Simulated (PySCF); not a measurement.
Compound: C3H7FSi.
SMILES with atom numbers: `[CH2:1]=[CH:2][CH2:3][SiH2:4][F:5]` (hydrogens: H6, H7 on C1; H8 on C2; H9, H10 on C3; H11, H12 on Si4)

Torsions of this conformer, `[CH2:1]=[CH:2][CH2:3][SiH2:4][F:5]`: C1–C2–C3–Si4 -97°, C2–C3–Si4–F5 -173°.

The closed-shell ground state was solved at several levels (PySCF, density fitting, gas phase, non-relativistic). One conformer (not necessarily the lowest) at the PBE0-D3(BJ)/def2-SVP geometry, without solvent, vibrations or thermal averaging.

```json
{"level": "PBE0/pcSseg-1", "basis functions": "127", "HOMO (eV)": "-7.45", "LUMO (eV)": "-0.19", "gap (eV)": "7.26", "dipole (D)": "1.55"}
{"level": "PBE/pcSseg-2", "basis functions": "285", "HOMO (eV)": "-6.34", "LUMO (eV)": "-1.32", "gap (eV)": "5.02", "dipole (D)": "1.48"}
```

What might CAM-B3LYP/def2-SVPD (163 basis functions) give for the same quantities?

HOMO -8.78 eV, LUMO 0.75 eV, gap 9.53 eV, dipole 1.63 D.

Over all these levels, which gives the widest orbital gap and which the narrowest?

CAM-B3LYP/def2-SVPD (range-separated hybrid) has the widest, 9.53 eV, and PBE/pcSseg-2 (GGA) the narrowest, 5.02 eV. Functional and basis both differ between the two, so the spread mixes both effects.

How far do the dipole and the HOMO energy spread over the levels?

The dipole runs from 1.48 to 1.63 D (mean 1.55 D) and the HOMO from -8.78 to -6.34 eV.

Wall time of the runs with 12 atoms in the input: PBE0/pcSseg-1 NMR shielding, 9.7 s; TDDFT CAM-B3LYP/def2-SVPD, 38 s; PBE/pcSseg-2 NMR shielding, 54 s. They ran on one thread (processor not recorded). Each time covers all that its run computed.
